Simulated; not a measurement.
Reactions of C3H5FO, SMILES `CC(F)=CO`.

Gas-phase electronic energies from the program, PBE0-D4/def2-TZVP geometries. CCSD(T)/CBS adds triple-zeta CCSD(T) − MP2 to the extrapolated MP2 energy (def2 sets, frozen cores). This one scheme is used for every species, atoms too. Double bonds are as drawn, so ΔE can hold a change between cis and trans. DFT in def2-TZVPP. No spin–orbit coupling; open shells (•) take unrestricted orbitals. Spin–orbit coupling would lower the free atoms: a little for C, F, O. def2 core potentials past Kr. Bonds to Br, Zr are less sure, by a few kJ/mol each and by 10 to 20 or more in all where they break to atoms, as the def2 sets lack core-valence functions. Scalar relativity is left out up to krypton. Each species was taken in one conformer, which may not be the lowest.

| reaction | PBE0-D4 (kJ/mol) | MP2/CBS(def2) (kJ/mol) | CCSD(T)/CBS(def2) (kJ/mol) |
| --- | --- | --- | --- |
| `C/C(F)=C\O` + NH₃ → `C/C(F)=C/N` + H₂O | -33 | -41 | -36 |
| `C/C(F)=C\O` + `[OH][Zr]([F])([F])[Br]` → `C[O][Zr]([F])([F])[Br]` + `O/C=C\F` | 48 | 52 | 48 |
| `C/C(F)=C\O` → `CC1(F)CO1` | 10 | 10 | 17 |
| `C/C(F)=C\O` → `[CH2]` (triplet) + `O/C=C\F` | 441 | 454 | 441 |
| `C/C(F)=C\O` + H₂ → `O/C=C\F` + CH₄ | -61 | -59 | -62 |
| `C/C(F)=C\O` + `CNCO` → `CNCOC` + `O/C=C\F` | 46 | 47 | 44 |
| `C/C(F)=C\O` + NH₃ → `N/C(F)=C\O` + CH₄ | -9 | -1 | -1 |
| `C/C(F)=C\O` + H₂ → `C=C(C)F` + H₂O | -104 | -117 | -114 |
| `C/C(F)=C\O` + HCl → `C/C(Cl)=C\O` + H–F | -23 | -44 | -30 |
| `C/C(F)=C\O` → 3 C• + F• + 5 H• + O• | 4088 | 4151 | 4055 |

Largest T1 diagnostic: 0.015, for `[OH][Zr]([F])([F])[Br]`.

Wall-clock times of runs on species here (2 to 14 atoms): PBE0-D4/def2-TZVPP single point (18 runs), 0.05 to 10 s each on 2 to 4 threads; PBE0-D4/def2-TZVP vibrational analysis (16 runs), 0.15 s to 2.6 min each on 2 to 4 threads, plus one NVIDIA H100 GPU for one of the runs. They ran on various AMD EPYC, Arm Neoverse and Intel Xeon processors (where recorded). Some hosts and some GPUs were shared with other jobs. The program was a development build.
